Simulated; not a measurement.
Consider the ligand exchange at a Ge–C bond: `[SiH3][C](=S)[GeH3]` + `OC#C[SiH3]` → `[SiH3]C#C[O][GeH3]` + `[SiH3]C=S`.

Calculated with an electronic-structure code (gas phase, PBE0-D4/def2-TZVP geometries, no zero-point term in ΔE). CCSD(T)/CBS is the MP2 limit (def2-TZVPP, def2-QZVPP) plus CCSD(T) − MP2 in def2-TZVPP, frozen cores. DFT in def2-TZVPP. For Ge outer-core shells are correlated without core-valence functions, which leaves a few kJ/mol of doubt a bond. Scalar relativity is left out up to krypton. One conformer a species, not always the lowest.

```
         level  ΔE (kcal/mol)
          PBE0          -12.5
 HF/def2-TZVPP          -18.8
MP2/def2-TZVPP          -12.8
CCSD/CBS(def2)          -12.8
```

Q: What does CCSD(T)/CBS give? (Best estimate.)

A: the program gave: -12.1 kcal/mol. The listed levels differ from it by -0.4, -6.7, -0.7, -0.7 kcal/mol.

Largest T1 diagnostic among the species: 0.015.

In def2-TZVPP, CCSD(T) changes the Hartree–Fock value by +5.8 kcal/mol (the triples alone add +0.7 kcal/mol) and MP2 changes it by +6.0 kcal/mol. The D4 term adds +1.2 kcal/mol with B3LYP and +0.6 kcal/mol with PBE0; it sums over pairs of atoms, weighted by their polarisabilities, and B3LYP, whose exchange is more repulsive, gets the larger term.

B3LYP here is the variant with VWN-RPA as its local correlation; programs differ in this.

CCSD(T)/CBS has its own doubt, a few kJ/mol and more with outer-core shells, so smaller differences from it don't rank the levels.

Wall times of runs on species here (7 to 11 atoms): PBE0-D4/def2-TZVPP single point (4 runs), 2.2 to 4.1 s each; MP2/def2-QZVPP single point (4 runs), 13 to 29 s each; PBE0-D4/def2-TZVP relaxation (4 runs), 19 to 46 s each; PBE0-D4/def2-TZVP vibrational analysis (2 runs), 59 to 81 s each; CCSD(T)/def2-TZVPP single point (4 runs), 22 s to 4.9 min each. They ran on 2 to 4 threads of Arm Neoverse V1 (where recorded). Some hosts were shared, and the program was a development build.
